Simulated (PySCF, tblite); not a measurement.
Isomers of C7H8FO (doublet state). Computed with GFN2-xTB (tblite): harmonic, unscaled wavenumbers at the GFN2-xTB geometry, gas phase. Errors from tens to a few hundred cm⁻¹ against measured bands are possible. One conformer each. Open shells enter through the occupations alone, without spin polarisation, and single modes of such species can be off by tens of per cent.

Electronic energies: B3LYP/pcH-1 single points on the GFN2-xTB geometries (PySCF, gas phase).

| SMILES | electronic energy, lowest = 0 (kcal/mol) |
| --- | --- |
| [CH2]C(=O)/C(F)=C\C=C/C | 0.0 |
| C=CC(C=C)=CO[CH]F | 31.1 |
| C=[C]/C(C=C)=C\OCF | 29.6 |

**Question.** How do GFN2-xTB zero-point energies change the relative energies?

**Answer.** 
```csv
SMILES,ZPE (kcal/mol),of it from modes above 1550 cm⁻¹,electronic (kcal/mol),"with ZPE, lowest = 0 (kcal/mol)",lowest mode (cm⁻¹),rings
[CH2]C(=O)/C(F)=C\C=C/C,78.9,39.7,0.0,0.0,38,0
C=[C]/C(C=C)=C\OCF,78.3,39.8,29.6,29.1,31,0
C=CC(C=C)=CO[CH]F,79.2,40.0,31.1,31.4,62,0
```

The zero-point energies span 0.9 kcal/mol, from `C=[C]/C(C=C)=C\OCF` to `C=CC(C=C)=CO[CH]F`. The order is unchanged.

**Question.** And how do the electronic energies of GFN2-xTB itself compare?

**Answer.** `[CH2]C(=O)/C(F)=C\C=C/C` 0.0; `C=[C]/C(C=C)=C\OCF` 15.0; `C=CC(C=C)=CO[CH]F` 12.5 kcal/mol, lowest = 0. Against the energies above, taken from the same isomer `[CH2]C(=O)/C(F)=C\C=C/C`, the largest difference is 18.6 kcal/mol.

**Question.** What do entropy and thermal enthalpy add at 298.15 K and 1 bar (rigid rotor, harmonic oscillator, one conformer each)?

**Answer.** 
```tsv
SMILES	point group	symmetry number	S (cal/(mol K))	H − H(0) (kcal/mol)	ZPE + H − H(0) − TS (kcal/mol)
[CH2]C(=O)/C(F)=C\C=C/C	Cs	1	102.4	7.09	55.4
C=[C]/C(C=C)=C\OCF	C1	1	104.4	7.24	54.4
C=CC(C=C)=CO[CH]F	C1	1	98.9	6.85	56.5
```

S holds R ln(2S + 1) for the spin.

Wall-clock times with 17 atoms in the input: PySCF (3 runs), 79 s to 1.8 min each. They ran on one thread of Arm Neoverse V1 or Arm Neoverse V2. Each time covers all that its run computed. The hosts were shared with other jobs, which can slow a run.
